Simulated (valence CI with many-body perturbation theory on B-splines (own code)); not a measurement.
# Energy levels of Ac75+

Calculated by configuration interaction combined with many-body perturbation theory (CI+MBPT): four valence electrons over a frozen Dirac-Fock core [Ne], a basis of 11 s, 11 p, 9 d, 7 f, 5 g, 2 h, 1 i functions for each j, with the one-electron correlation potential Σ1 (screened to all orders), the two-electron term Σ2, the three-electron term Σ3, Breit, model QED; selected single and double excitations, second order for the rest (own B-spline code, finite nucleus).

The last digits are not significant, and no measured levels were compared; by estimate large intervals hold to a few tenths of a per cent, small ones and those within an open d or f shell to about a per cent.

Levels 1 to 45 of 77, with energies above the lowest level, (3s^2 3p1/2^2) J=0. "Leading %" is the weight of the configuration and term that name the level; weights of strongly mixed levels are sums over their largest components and can fall short. In the jj column 3d3/2^4 stands for four electrons in 3d with j = 3/2.

```csv
No.,Configuration,Term,J,E (× 10³ cm⁻¹),Leading %,Second component,g,Leading jj
1,3s2 3p2,3P,0,0.00,68,32 % 3s2 3p2 1S,,3s^2 3p1/2^2 (100 %)
2,3s2 3p2,3P,1,7015.5,100,,1.483,3s^2 3p1/2 3p3/2 (100 %)
3,3s2 3p2,1D,2,7105.6,66,34 % 3s2 3p2 3P,1.149,3s^2 3p1/2 3p3/2 (100 %)
4,3s 3p3,3P°,2,8878.9,48,24 % 3s 3p3 5S°,1.491,3s 3p1/2^2 3p3/2 (98 %)
5,3s 3p3,3D°,1,9129.8,24,24 % 3s 3p3 1P°,1.042,3s 3p1/2^2 3p3/2 (76 %)
6,3s2 3p 3d,3F°,2,9258.5,74,19 % 3s2 3p 3d 1D°,0.749,3s^2 3p1/2 3d3/2 (99 %)
7,3s2 3p 3d,3D°,1,9753.6,39,24 % 3s2 3p 3d 1P°,0.894,3s^2 3p1/2 3d3/2 (76 %)
8,3s2 3p 3d,3P°,2,11003,47,34 % 3s2 3p 3d 3D°,1.273,3s^2 3p1/2 3d5/2 (98 %)
9,3s2 3p 3d,3F°,3,11024,48,30 % 3s2 3p 3d 1F°,1.093,3s^2 3p1/2 3d5/2 (100 %)
10,3s 3p2 3d,3D,1,11169,47,35 % 3s 3p2 3d 5F,0.457,3s 3p1/2^2 3d3/2 (100 %)
11,3s 3p2 3d,3D,2,11248,30,16 % 3s 3p2 3d 5F,1.100,3s 3p1/2^2 3d3/2 (99 %)
12,3s 3p2 3d,3D,3,12866,38,17 % 3s 3p2 3d 5D,1.326,3s 3p1/2^2 3d5/2 (99 %)
13,3s 3p2 3d,3D,2,13012,26,24 % 3s 3p2 3d 3F,1.031,3s 3p1/2^2 3d5/2 (99 %)
14,3s2 3p2,3P,2,14200,65,34 % 3s2 3p2 1D,1.309,3s^2 3p3/2^2 (99 %)
15,3s2 3p2,1S,0,14406,67,32 % 3s2 3p2 3P,,3s^2 3p3/2^2 (99 %)
16,3s 3p3,3D°,2,15778,49,45 % 3s 3p3 5S°,1.519,3s 3p1/2 3p3/2^2 (95 %)
17,3s 3p3,3D°,3,15979,95,,1.304,3s 3p1/2 3p3/2^2 (95 %)
18,3s 3p3,3P°,0,16075,82,18 % 3s2 3p 3d 3P°,,3s 3p1/2 3p3/2^2 (82 %)
19,3s 3p3,1D°,2,16212,50,16 % 3s2 3p 3d 3D°,1.090,3s 3p1/2 3p3/2^2 (64 %)
20,3s 3p3,3P°,1,16235,28,19 % 3s 3p3 3S°,1.251,3s 3p1/2 3p3/2^2 (75 %)
21,3s 3p3,3P°,1,16367,32,28 % 3s 3p3 3S°,1.321,3s 3p1/2 3p3/2^2 (98 %)
22,3s2 3p 3d,3F°,3,16657,48,38 % 3s2 3p 3d 1F°,1.065,3s^2 3p3/2 3d3/2 (95 %)
23,3s2 3p 3d,3P°,1,16745,41,30 % 3s2 3p 3d 3D°,1.117,3s^2 3p3/2 3d3/2 (76 %)
24,3s2 3p 3d,3P°,0,16751,81,18 % 3s 3p3 3P°,,3s^2 3p3/2 3d3/2 (81 %)
25,3s2 3p 3d,3D°,2,16754,34,26 % 3s 3p3 1D°,1.050,3s^2 3p3/2 3d3/2 (61 %)
26,3s 3p2 3d,5F,2,17895,32,14 % 3s 3p2 3d 3P,1.114,3s 3p1/2 3p3/2 3d3/2 (83 %)
27,3s 3p2 3d,5D,0,17949,76,14 % 3s 3p2 3d 3P,,3s 3p1/2 3p3/2 3d3/2 (96 %)
28,3s2 3p 3d,3F°,4,17952,99,,1.231,3s^2 3p3/2 3d5/2 (99 %)
29,3s 3p2 3d,5D,1,17973,49,23 % 3s 3p2 3d 5F,1.101,3s 3p1/2 3p3/2 3d3/2 (100 %)
30,3s 3p2 3d,5F,3,18032,41,36 % 3s 3p2 3d 3F,1.110,3s 3p1/2 3p3/2 3d3/2 (99 %)
31,3s2 3p 3d,1D°,2,18061,43,43 % 3s2 3p 3d 3P°,1.208,3s^2 3p3/2 3d5/2 (98 %)
32,3p4,3P,2,18154,35,18 % 3p4 1D,1.225,3p1/2^2 3p3/2^2 (53 %)
33,3s 3p2 3d,3G,4,18212,32,21 % 3s 3p2 3d 1G,1.132,3s 3p1/2 3p3/2 3d3/2 (98 %)
34,3s2 3p 3d,3D°,3,18265,65,32 % 3s2 3p 3d 1F°,1.205,3s^2 3p3/2 3d5/2 (97 %)
35,3p4,1S,0,18309,43,23 % 3p4 3P,,3p1/2^2 3p3/2^2 (65 %)
36,3s 3p2 3d,3F,2,18345,52,9 % 3s2 3d2 3F,0.905,3s 3p1/2 3p3/2 3d3/2 (86 %)
37,3s2 3p 3d,1P°,1,18379,61,26 % 3s2 3p 3d 3P°,1.069,3s^2 3p3/2 3d5/2 (98 %)
38,3s 3p2 3d,3D,3,18430,31,19 % 3s 3p2 3d 1F,1.191,3s 3p1/2 3p3/2 3d3/2 (98 %)
39,3s 3p2 3d,3P,1,18478,29,24 % 3s 3p2 3d 5P,1.580,3s 3p1/2 3p3/2 3d3/2 (99 %)
40,3s 3p2 3d,3G,3,18512,38,20 % 3s 3p2 3d 3F,0.981,3s 3p1/2 3p3/2 3d3/2 (99 %)
41,3s 3p2 3d,3D,1,18525,47,14 % 3s 3p2 3d 1P,0.842,3s 3p1/2 3p3/2 3d3/2 (99 %)
42,3s 3p2 3d,3D,2,18529,21,16 % 3s 3p2 3d 5P,1.308,3s 3p1/2 3p3/2 3d3/2 (82 %)
43,3s 3p2 3d,3F,2,18787,22,17 % 3s2 3d2 3F,0.966,3s 3p1/2 3p3/2 3d3/2 (63 %)
44,3s 3p2 3d,3D,1,18810,39,25 % 3s 3p2 3d 1P,0.983,3s 3p1/2 3p3/2 3d3/2 (98 %)
45,3s 3p2 3d,3P,0,18847,39,21 % 3s2 3d2 3P,,3s 3p1/2 3p3/2 3d3/2 (43 %)
```

The ionisation energy to 3s2 3p 2P°_1/2 of the next ion comes out as 10485 eV (NIST: 10480 ± 100 eV (theoretical)). All 77 levels together are meant to be complete up to 21045 × 10³ cm⁻¹.

Cost: the calculation behind this took 2.4 min of wall time on one thread of Intel Xeon 6975P-C (Granite Rapids). The host was shared with other jobs.
